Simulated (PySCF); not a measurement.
Here is a job for PySCF.
```python
from pyscf import gto, scf, solvent

mol = gto.M(
    atom='''
C    -0.12204909   -0.00422136    0.64509125
F    -0.02347795    1.13289904   -0.27210005
F     0.00314120   -1.13074558   -0.28187669
H     0.91532526    0.00594698    1.11524321
''',
    basis='6-31+g*',
    charge=-1,
    verbose=4,
)

mf = scf.RHF(mol)
mf = mf.PCM()
mf.with_solvent.method = 'IEF-PCM'
mf.with_solvent.eps = 1.8819
mf.kernel()
```

Task: What does this run give for the HOMO energy, Mulliken (on the basis functions themselves) charges in atom order, HOMO-LUMO gap, total energy?

Result: 
| Property | Value |
|---|---|
| HOMO energy | -5.17 eV |
| Mulliken (on the basis functions themselves) charges in atom order | C1 -0.01, F2 -0.51, F3 -0.51, H4 0.04 |
| HOMO-LUMO gap | 10.25 eV |
| total energy | -237.2991 Eh |
